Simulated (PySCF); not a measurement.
Species: C₃H₅F₃OSi.
Geometry (PBE0-D3(BJ)/def2-SVP, Å), atoms numbered from 1 in this order:
```
atom  x, y, z in Å
C1     1.391    1.544    0.017
C2     0.477    0.591    0.196
O3    -0.746    0.620   -0.358
Si4   -1.710   -0.561   -1.083
C5     0.724   -0.592    1.100
F6     1.952   -0.606    1.600
F7    -0.143   -0.615    2.114
F8     0.546   -1.737    0.415
H9     1.174    2.391   -0.636
H10    2.351    1.491    0.528
H11   -2.826    0.209   -1.689
H12   -0.934   -1.281   -2.132
H13   -2.235   -1.521   -0.073
```

Theory: PySCF, PBE0-D3(BJ)/def2-SVP geometry optimisation, gas phase.

Masses are those of the commonest isotopes; rigid-rotor values at the optimised geometry. The values belong to one conformer with, in the numbering `[CH2:1]=[C:2]([O:3][SiH3:4])[C:5]([F:6])([F:7])[F:8]`, C1–C2–O3–Si4 139°.

What are A, B and C (MHz)?

Ia = 191.00, Ib = 377.08, Ic = 468.22 u·Å²; 505379 MHz·u·Å²/I gives A = 2646, B = 1340, C = 1079 MHz.

Classify the top.

An asymmetric top; Ray's κ = -0.667.

What does the inertial defect say?

Not planar: Δ = Ic − Ia − Ib = -99.86 u·Å². For a rigid frame Δ = −2 Σ m c², so Σ m c² = 49.93 u·Å² lies off the ab plane: 3.14 from hydrogen and 46.79 from heavier atoms. The atom farthest from that plane is 1.60 Å away.

Give the other two planar moments, Paa and Pbb, and the rms extents of the mass along the axes.

Paa = Σ m a² = (Ib + Ic − Ia)/2 = 327.15 and Pbb = Σ m b² = (Ia + Ic − Ib)/2 = 141.07 u·Å². With the mass M = 142.01 u, the rms extents √(P/M) along a, b and c are 1.52, 1.00, 0.59 Å.

List the rotational levels J(Ka,Kc) to J = 4 (MHz).

Above 0(0,0):
J = 1: 1(0,1) 2420, 1(1,1) 3725, 1(1,0) 3986
J = 2: 2(0,2) 7223, 2(1,2) 8304, 2(1,1) 9086, 2(2,1) 13003, 2(2,0) 13039
J = 3: 3(0,3) 14345, 3(1,3) 15150, 3(1,2) 16713, 3(2,2) 20262, 3(2,1) 20435, 3(3,1) 27463, 3(3,0) 27466
J = 4: 4(0,4) 23703, 4(1,4) 24244, 4(1,3) 26832, 4(2,3) 29913, 4(2,2) 30405, 4(3,2) 37204, 4(3,1) 37225, 4(4,1) 47202, 4(4,0) 47202
The levels of one J sum to (2J + 1)J(J + 1)(A + B + C)/3.

Which lines would a microwave search look for?

The dipole components are |μa| = 0.81 D, |μb| = 0.74 D, |μc| = 0.50 D. Intensities carry the squares of the components, which stand as 1.00 : 0.83 : 0.38 (a : b : c). Some lines, for components of 0.1 D or more:

| type | branch | J(Ka,Kc) | MHz | lower level (cm⁻¹) |
| --- | --- | --- | --- | --- |
| c | Q | 3(1,3) ← 3(0,3) | 805 | 0.479 |
| a | Q | 5(2,3) ← 5(2,4) | 1060 | 1.399 |
| c | Q | 5(2,4) ← 5(1,4) | 2537 | 1.314 |
| c | Q | 3(2,2) ← 3(1,2) | 3549 | 0.557 |
| c | Q | 2(2,1) ← 2(1,1) | 3917 | 0.303 |
| b | Q | 2(2,0) ← 2(1,1) | 3952 | 0.303 |
| b | Q | 2(2,1) ← 2(1,2) | 4700 | 0.277 |
| a | R | 2(0,2) ← 1(0,1) | 4804 | 0.081 |
| b | Q | 3(2,2) ← 3(1,3) | 5112 | 0.505 |
| b | Q | 4(2,3) ← 4(1,4) | 5668 | 0.809 |
| b | Q | 5(3,2) ← 5(2,3) | 6485 | 1.434 |
| c | Q | 3(3,1) ← 3(2,1) | 7029 | 0.682 |
| a | R | 3(2,1) ← 2(2,0) | 7396 | 0.435 |
| b | Q | 5(3,3) ← 5(2,4) | 7463 | 1.399 |
| b | R | 4(0,4) ← 3(1,3) | 8553 | 0.505 |
| b | R | 2(2,0) ← 1(1,1) | 9313 | 0.124 |
| a | R | 4(0,4) ← 3(0,3) | 9358 | 0.479 |
| c | Q | 5(4,2) ← 5(3,2) | 9901 | 1.650 |
| b | R | 3(2,1) ← 2(1,2) | 12131 | 0.277 |
| b | R | 3(3,1) ← 2(2,0) | 14425 | 0.435 |
| b | R | 4(3,2) ← 3(2,1) | 16770 | 0.682 |
| b | R | 5(2,3) ← 4(1,4) | 18748 | 0.809 |
| c | R | 4(4,1) ← 3(3,1) | 19738 | 0.916 |
| c | R | 5(4,2) ← 4(3,2) | 22174 | 1.241 |
| b | R | 5(5,0) ← 4(4,1) | 25029 | 1.574 |

Stationary, but not proved a minimum. No vibrational averaging or centrifugal distortion is included, and the geometry carries the error of its method. A rigid rotor knows nothing of internal rotation, which can split or shift real lines.

Hardware: Arm Neoverse V1, one thread, on a shared host. Cost: 3.2 min, 0.62 GiB resident at most. That covers the optimisation of the geometry.
